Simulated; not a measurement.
`CC[O][AlH2]` + CH₃OH → `C[O][AlH2]` + `CCO` at 298.15 K and 1 bar (ligand exchange at the Al–O bond).

Calculated with an electronic-structure code (gas phase, PBE0-D4/def2-TZVP geometries, no zero-point term in ΔE). CBS: MP2 limit from def2 TZ/QZ plus the TZ coupled-cluster correction, frozen cores. This one scheme is used for every species. Each species was taken in one conformer, which may not be the lowest.

| species | CCSD(T)/CBS energy (Eh) | H − E (kJ/mol) | S (J/(mol·K)) |
| --- | --- | --- | --- |
| `CC[O][AlH2]` | -397.53493 | 239.4 | 328.7 |
| CH₃OH | -115.61712 | 146.3 | 238.2 |
| `C[O][AlH2]` | -358.26893 | 161.5 | 296.6 |
| `CCO` | -154.88256 | 224.2 | 269.4 |

H − E and S are ideal-gas, rigid-rotor, harmonic terms from PBE0-D4/def2-TZVP, for one conformer and one mirror image of each species. 1 Eh = 2625.50 kJ/mol, R = 8.31446 J/(mol·K).

Question: By hand: ΔE, ΔH, ΔS and ΔG.

Answer: ΔE = (-358.26893) + (-154.88256) − (-397.53493) − (-115.61712) = 0.00056 Eh = 1.5 kJ/mol. Δ(H − E) = 161.5 + 224.2 − 239.4 − 146.3 = 0.0, so ΔH = 1.5 kJ/mol. ΔS = 296.6 + 269.4 − 328.7 − 238.2 = -0.9 J/(mol·K). ΔG = 1.5 − 298.15 × (-0.9)/1000 = 1.8 kJ/mol.

Question: By hand: the equilibrium constant, and the temperature at which ΔG would vanish if ΔH and ΔS stayed fixed.

Answer: log₁₀ K = −ΔG/(RT ln 10) = -0.3. ΔH and −TΔS have one sign here, so there is no such temperature. One of them is within its doubt of zero, so this could turn.

The number of gas molecules stays the same, so ΔS is small and ΔH decides. The sign of ΔG lies within the doubt. A doubt of 5 kJ/mol in ΔE shifts log₁₀ K by 0.9 here. Other conformers and mirror images would add mixing entropy, several J/(mol·K) or more a flexible species. Modes under 60 cm⁻¹, often nearly free rotors, make the harmonic entropy too high. These are equilibria of isolated gas molecules and say nothing of rates. Largest T1 diagnostic: 0.012 (customary marks: 0.02 for closed shells, 0.045 for open ones).

Wall times of runs on species here (6 to 11 atoms): PBE0-D4/def2-TZVP relaxation (4 runs), 6 to 45 s each; PBE0-D4/def2-TZVP vibrational analysis (4 runs), 27 s to 3.3 min each. They ran on 2 to 4 threads of Arm Neoverse V2 (where recorded). Some hosts were shared, and the program was a development build.
